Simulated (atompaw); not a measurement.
# How hard is this iron (Fe) PAW (atompaw) potential?

Fe, PAW, made with atompaw 4.2.0.5 (PBE, scalar-relativistic). Core [Ne], reference 3s2 3p6 3d6 4s2 4p0. Waves: 3s (bound): rc 1.00 bohr; 4s (bound): rc 1.90 bohr; 3p (bound): rc 0.95 bohr; 4p (bound, empty): rc 1.90 bohr; 3d (bound): rc 1.90 bohr; 3d channel at 2.45 Ry: rc 1.90 bohr. Local part: bessel scheme, radius 1.85 bohr. Core correction: smooth core density matched at 1.35 bohr. Augmentation charge: besselshape compensation charge, radius 1.70 bohr; PAW radius 1.90 bohr; waves and projectors: custom rrkj gramschmidtortho.

The pseudo-atom Hamiltonian at the reference potential is diagonalised in spherical Bessel functions j_l(qr) that vanish at 20 bohr, with q² up to the cutoff. All-electron valence levels (Ry): 3s -6.9102, 4s -0.3890, 3p -4.4131, 4p -0.0974, 3d -0.5516.

Q: How do the lowest levels (Ry) of each channel move with the cutoff, and are there ghosts?

A:

```csv
cutoff (Ry),s #1,s #2,s #3,p #1,p #2,d #1,f #1,Σ f·Δε (mRy)
8,-2.9524,-0.3831,0.0039,-0.0956,0.0477,0.0583,0.1109,37492.1
15,-6.0819,-0.3888,0.0034,-0.0973,0.0474,-0.2884,0.1109,29131.5
30,-6.8598,-0.3890,0.0033,-3.5550,-0.0974,-0.5511,0.1109,5253.0
45,-6.9060,-0.3890,0.0033,-4.2512,-0.0974,-0.5515,0.1109,980.9
60,-6.9098,-0.3890,0.0033,-4.3772,-0.0974,-0.5516,0.1109,217.0
90,-6.9100,-0.3890,0.0033,-4.4122,-0.0974,-0.5516,0.1109,6.4
140,-6.9102,-0.3890,0.0033,-4.4128,-0.0974,-0.5516,0.1109,2.0
200,-6.9102,-0.3890,0.0033,-4.4131,-0.0974,-0.5516,0.1109,0.4
400,-6.9103,-0.3890,0.0033,-4.4132,-0.0974,-0.5516,0.1109,0.0
```

Result: no extra level below or beside the all-electron valence levels (s, p, d, f tested); 10 mRy is reached at 90 Ry and 1 mRy at 160 Ry.

The atompaw run behind this took 5.4 s of wall time on one thread (processor not recorded).
